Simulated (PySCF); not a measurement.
Dipole moment (D) of eight silicon and germanium compounds: PBE beside r2SCAN, computed with PySCF for isolated molecules in the bases named; differences from unrounded values. The eight are the first of their class met in an unordered collection, after screening for sound electronic states; none was chosen by its value, except that the dipole had to exceed 0.05 D. Each molecule has one DFT geometry for both levels.

```
molecule                                                                                                                   basis  r2SCAN   PBE  difference
--------------------------------------------------------------------------------------------------------------------  ----------  ------  ----  ----------
C2H5FO2Si, SMILES OC([Si@H](C)F)=O                                                                                     def2-TZVP    0.73  0.74        0.01
Se(SiH3)(OSiH3) (H6OSeSi2), SMILES O([SiH3])[Se][SiH3]                                                                 def2-TZVP    1.12     …           …
ClH6NSSi2, SMILES [SiH2](Cl)S[SiH2]N                                                                                   def2-TZVP    0.58  0.61        0.03
C₂H₇ClSi₂, SMILES C1[SiH2][Si@@H](C1)Cl                                                                                def2-TZVP    1.94     …           …
(1-methylcyclobutyl)silane (C5H12Si), SMILES CC1([SiH3])CCC1                                                           def2-TZVP    0.90  0.90        0.00
Ge(SiH3)2 (GeH₆Si₂), SMILES [SiH3][Ge][SiH3] (connectivity only; charge and spin as stated), neutral, multiplicity 1  def2-TZVPD    0.37     …           …
C3H5ClOSi, SMILES Cl[Si@@H]1CC=CO1                                                                                     def2-TZVP    1.92  1.87       -0.05
CH8N2Si3, SMILES C1=N[SiH2][SiH2]N[SiH2]1                                                                              def2-TZVP    1.98  1.88       -0.10
```

**Question.** Fill in the missing entries. (An estimate is asked for; the answer gives what the named calculation found.)

**Answer.** 
- Ge(SiH3)2 (GeH₆Si₂), SMILES [SiH3][Ge][SiH3] (connectivity only; charge and spin as stated), neutral, multiplicity 1, PBE: 0.52
- Ge(SiH3)2 (GeH₆Si₂), SMILES [SiH3][Ge][SiH3] (connectivity only; charge and spin as stated), neutral, multiplicity 1, difference: 0.15
- C₂H₇ClSi₂, SMILES C1[SiH2][Si@@H](C1)Cl, PBE: 1.90
- C₂H₇ClSi₂, SMILES C1[SiH2][Si@@H](C1)Cl, difference: -0.04
- Se(SiH3)(OSiH3) (H6OSeSi2), SMILES O([SiH3])[Se][SiH3], PBE: 1.05
- Se(SiH3)(OSiH3) (H6OSeSi2), SMILES O([SiH3])[Se][SiH3], difference: -0.07

PBE lies below r2SCAN in 4 and above it in 3 of the eight; the mean signed difference is -0.01 and the largest 0.15 D.
